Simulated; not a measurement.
Saddle point of CH6BF2N, singlet (CH₄BF₂N ([CH3][NH][B]([F])[F]) + H₂ → BHF₂ ([F][BH][F]) + CH₅N ([CH3][NH2]) (still joined by a long B–N bond); bonds formed: B1–H7, N2–H6; bonds broken: H6–H7; bonds weakened to dative contacts: B1–N2), PBE0-D4/def2-TZVP structure:

B1  (-0.753, 0.980, 0.180)
N2  (0.502, 0.176, -0.221)
C3  (0.455, -1.267, -0.369)
F4  (-1.889, 0.267, 0.306)
F5  (-0.825, 2.198, -0.395)
H6  (0.405, 0.715, 1.022)
H7  (-0.307, 1.231, 1.541)
H8  (1.102, 0.653, -0.880)
H9  (-0.017, -1.571, -1.308)
H10  (-0.133, -1.691, 0.446)
H11  (1.459, -1.692, -0.323)
(Å)

Energies are electronic, without zero-point energy. Barriers and step energies count from the start structure reached by relaxing down the imaginary mode; all methods use the PBE0-D4 structures, on which another method's saddle can fall below an end. Basis: def2-TZVPP, with def2-QZVPP for the basis limit; cores frozen in the correlated methods. B3LYP uses VWN-RPA correlation. Extrapolation: Hartree–Fock as exp(−7.88 √X), correlation as X^−2.97.

| method | barrier (kcal/mol) | step energy (kcal/mol) |
| --- | --- | --- |
| SPW92 | 29.75 | -4.39 |
| PBE-D4 | 38.51 | 1.05 |
| BLYP-D4 | 44.62 | 4.34 |
| r2SCAN-D4 | 41.21 | 1.05 |
| B97M-V | 43.68 | 2.31 |
| PBE0-D4 | 41.02 | -0.12 |
| B3LYP-D4 | 45.95 | 2.94 |
| r2SCAN0-D4 | 42.92 | 0.16 |
| BHLYP-D4 | 49.12 | 1.62 |
| CAM-B3LYP-D4 | ? | 1.31 |
| wB97X-V | ? | 0.02 |
| wB97M-V | 44.85 | 0.97 |
| B2PLYP | 46.61 | 2.06 |
| PBE-QIDH | 43.57 | -0.83 |
| RPA on PBE | ? | 0.16 |
| HF | 59.74 | 4.92 |
| MP2 | 45.51 | 0.47 |
| CCSD | 47.94 | 0.21 |
| CCSD(T) | 46.13 | 0.02 |

(1) Fill in the withheld barriers. (To be estimated.)

No T1 diagnostic of these runs exceeds 0.012.

Results:

(1) By the calculation: RPA on PBE 46.15; CAM-B3LYP-D4 45.64; wB97X-V 44.69 kcal/mol. Each is the energy of the saddle less that of the start structure, by the same method.

For comparison, the barrier by CCSD(T) at an estimated basis limit (MP2 extrapolated from triple and quadruple zeta, plus CCSD(T) − MP2 in triple zeta) is 46.34 kcal/mol.

Labels in which every atom is bracketed show which atoms are joined, not bond orders.

For scale, one of the runs: CCSD(T)/def2-TZVPP, 239 basis functions, launched by `dft run in.yaml --threads 4 --pin off --events-out ev --progress --plain --max-ram 9574MiB`. Hardware: 4 CPU threads of an Arm Neoverse V1, shared host. Wall time 2.2 min; peak host memory 5 GiB.
